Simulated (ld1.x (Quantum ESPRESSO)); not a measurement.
# polonium (Po) TM semilocal: all-electron and pseudo phase curves

Po (Z = 84), norm-conserving Troullier–Martins (semilocal form), made with ld1.x (Quantum ESPRESSO) 7.5 (LDA (PZ), scalar-relativistic). Core [Xe] 4f14 5d10, reference 6s2 6p4. Waves: 6s (bound): rc 1.95 bohr; 6d channel at 0.4 Ry: rc 1.70 bohr; 6p (bound): rc 2.20 bohr. Local part: the p channel. Core correction: none.

The phase is arctan(r·u′/u) with u = r·R(r), unwrapped; energies in Ry, scanned from -3 to 5 Ry. A pole is an energy at which the radial function vanishes at the test radius. The pseudo phase is shifted by a multiple of π to meet the all-electron one at the reference energy, and phase errors are pseudo minus all-electron; the curves can meet again beyond the range given. Levels narrower than the energy grid can be missing from the lists of poles.

Task: For each channel, where are the poles, and over which energies does the pseudopotential scatter like the atom?

Result:

| channel | radius (bohr) | reference energy (Ry) | poles, all-electron | poles, pseudo | unbroken range about the reference energy with phases within 0.05 rad | phase error 1 Ry above the reference energy (rad) |
| --- | --- | --- | --- | --- | --- | --- |
| s | 2.40 | -1.26 | 0.28 | 0.25 | below 2.8 | -0.002 |
| p | 2.40 | -0.43 | 2.37 | 2.19 | below 3.9 | -0.006 |
| d | 2.40 | 0.40 | -2.30 | none | -0.6 to 0.7 | +0.335 |

Phases in the s channel:

```tsv
E (Ry)	all-electron	pseudo
-3.00	1.156	1.154
-2.52	1.012	1.009
-2.04	0.638	0.634
-1.56	-0.413	-0.415
-1.08	-1.157	-1.157
-0.60	-1.401	-1.402
-0.12	-1.513	-1.515
0.36	-1.580	-1.585
0.84	-1.630	-1.636
1.32	-1.671	-1.681
1.80	-1.711	-1.727
2.28	-1.754	-1.780
2.76	-1.806	-1.852
3.24	-1.875	-1.965
3.72	-1.982	-2.191
4.20	-2.172	-2.776
4.68	-2.583	-3.760
```

Time and hardware: the calculation behind this needed 1.9 s (wall time) on one thread (processor not recorded).
